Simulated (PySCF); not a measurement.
Level dependence for Isopropyl Iodide (CC(C)I, C3H7I)

Geometry:
| atom | x (Å) | y (Å) | z (Å) |
| --- | --- | --- | --- |
| C1 | -1.437 | -0.033 | 0.116 |
| C2 | -0.006 | 0.440 | 0.233 |
| C3 | 1.019 | -0.657 | 0.057 |
| I4 | 0.362 | 2.029 | -1.229 |
| H5 | -1.629 | -0.489 | -0.867 |
| H6 | -2.155 | 0.786 | 0.264 |
| H7 | -1.627 | -0.799 | 0.888 |
| H8 | 0.151 | 0.969 | 1.184 |
| H9 | 0.859 | -1.428 | 0.831 |
| H10 | 2.047 | -0.281 | 0.156 |
| H11 | 0.922 | -1.141 | -0.927 |

Two-component X2C with spin–orbit coupling, PySCF, PBE0-D3(BJ)/def2-SVP geometry. At PBE0/pcSseg-1 (x2c-TZVPall-2c with free s on I), spin–orbit X2C: σ(I, atom 4), ppm = 4777; σ(C2), ppm = 166.1; Vzz(I, atom 4), au = 11.127.

Q: How do these values move with PBE/pcJ-1 (dyall-v2z on I), spin–orbit X2C; B3LYP/pcJ-1 (dyall-v2z on I), spin–orbit X2C; BHandHLYP/pcJ-1 (dyall-v2z on I), spin–orbit X2C; KT2/pcJ-1 (dyall-v2z on I), spin–orbit X2C; PBE0/pcJ-1 (dyall-v2z on I), spin–orbit X2C?

A: 
| level | σ(I, atom 4), ppm | σ(C2), ppm | Vzz(I, atom 4), au | basis functions |
| --- | --- | --- | --- | --- |
| PBE/pcJ-1 (dyall-v2z on I), spin–orbit X2C | 4579 | 157.1 | 11.049 | 272 |
| B3LYP/pcJ-1 (dyall-v2z on I), spin–orbit X2C | 4665 | 159.3 | 11.255 | 272 |
| BHandHLYP/pcJ-1 (dyall-v2z on I), spin–orbit X2C | 4910 | 167.8 | 11.270 | 272 |
| KT2/pcJ-1 (dyall-v2z on I), spin–orbit X2C | 4690 | 162.7 | 10.564 | 272 |
| PBE0/pcJ-1 (dyall-v2z on I), spin–orbit X2C | 4796 | 164.0 | 11.125 | 272 |

σ(I, atom 4), ppm: from 4579 (PBE/pcJ-1 (dyall-v2z on I), spin–orbit X2C) to 4910 (BHandHLYP/pcJ-1 (dyall-v2z on I), spin–orbit X2C). σ(C2), ppm: from 157.1 (PBE/pcJ-1 (dyall-v2z on I), spin–orbit X2C) to 167.8 (BHandHLYP/pcJ-1 (dyall-v2z on I), spin–orbit X2C). Vzz(I, atom 4), au: from 10.564 (KT2/pcJ-1 (dyall-v2z on I), spin–orbit X2C) to 11.270 (BHandHLYP/pcJ-1 (dyall-v2z on I), spin–orbit X2C).

Run times: 6 timed runs behind this (inputs of 11 atoms) took 96 s to 3.5 min of wall time each (median 3 min), on one thread of various Arm Neoverse processors. Among them: KT2/pcJ-1 I:dyall-v2z NMR shielding, 96 s; PBE/pcJ-1 I:dyall-v2z NMR shielding, 2 min; PBE0/pcJ-1 I:dyall-v2z NMR shielding, 3 min; B3LYP/pcJ-1 I:dyall-v2z NMR shielding, 3.1 min; BHandHLYP/pcJ-1 I:dyall-v2z NMR shielding, 3.5 min. Each time covers all that its run computed. The hosts were shared with other jobs.
